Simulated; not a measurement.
Values are calculated unless marked as measured or tabulated.
Q: The mean radii <r> (bohr) of the occupied orbitals of an atom or ion are listed with their occupations. Level of theory: scalar-relativistic Kohn-Sham, exchange-only LDA, spin-polarised, spherical densities, point nucleus (a radial shooting solver on a logarithmic mesh with Libxc functionals).

| orbital | occ. | <r> |
|---|---|---|
| 1s up | 1 | 0.01432 |
| 1s down | 1 | 0.01432 |
| 2s up | 1 | 0.06017 |
| 2s down | 1 | 0.06017 |
| 2p up | 3 | 0.05561 |
| 2p down | 3 | 0.05561 |
| 3s up | 1 | 0.1551 |
| 3s down | 1 | 0.1551 |
| 3p up | 3 | 0.1586 |
| 3p down | 3 | 0.1586 |
| 3d up | 5 | 0.1439 |
| 3d down | 5 | 0.1439 |
| 4s up | 1 | 0.3352 |
| 4s down | 1 | 0.3351 |
| 4p up | 3 | 0.3585 |
| 4p down | 3 | 0.3583 |
| 4d up | 5 | 0.3699 |
| 4d down | 5 | 0.3696 |
| 4f up | 7 | 0.3627 |
| 4f down | 7 | 0.3621 |
| 5s up | 1 | 0.6500 |

Name the element and its charge. Open shells, if any, are filled with parallel spins first.

A: Z = 89, actinium, charge +28: Ac28+ in [Kr] 4d10 4f14 5s1. The 1s radius gives Z: for a bare nucleus <r> = (2 gamma + 1)/(2Z) with gamma = sqrt(1 - (Z/c)^2), 0.01416 bohr for Z = 89, and screening makes it slightly larger (0.01432 here). The occupations add up to 61, and the charge is Z minus that.

The run behind this took 0.26 s of wall time on one thread (processor not recorded).
